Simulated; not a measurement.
The californium ion Cf12+, 86 electrons, occupied as [Hg] 5f4 6p2 (the NIST ground configuration). All-electron calculation, scalar-relativistic Kohn-Sham, PBEsol, spin-polarised, spherical densities, finite nucleus; open shells are filled with parallel spins first (spin-orbit coupling, left out, can overturn this in heavy ions); Fermi nuclear charge, rms radius 5.84 fm (estimated from 0.836 A^(1/3) + 0.57 fm). Program: a radial shooting solver on a logarithmic mesh with Libxc functionals.

Unscreened Slater integrals over Kohn-Sham orbitals (cm^-1). They are taken over the spin-up orbitals.

F0(6p,6p): 149340
F2(6p,6p): 82514
F0(6p,5f): 169370
F2(6p,5f): 75437
G2(6p,5f): 39412
G4(6p,5f): 31769
F0(6p,6s): 158290
G1(6p,6s): 100930
F0(6p,5d): 177340
F2(6p,5d): 66574
G1(6p,5d): 19496
G3(6p,5d): 19489
F0(5f,5f): 214220
F2(5f,5f): 111230
F4(5f,5f): 74601
F6(5f,5f): 55553
F0(5f,6s): 185900
G3(5f,6s): 52039
F0(5f,5d): 234330
F2(5f,5d): 119040
F4(5f,5d): 79353
G1(5f,5d): 146350
G3(5f,5d): 92021
G5(5f,5d): 66331
F0(6s,6s): 170300
F0(6s,5d): 196790
G2(6s,5d): 34974
F0(5d,5d): 262650
F2(5d,5d): 139580
F4(5d,5d): 95685

Derived for the open shells (J is the average intra-shell exchange parameter used in DFT+U). 5f: F4/F2 = 0.671, F6/F2 = 0.499, J = (286 F2 + 195 F4 + 250 F6)/6435 = 9362 cm^-1. 6p: J = F2/5 = 16500 cm^-1.

The run behind this took 0.29 s of wall time on one thread (processor not recorded).
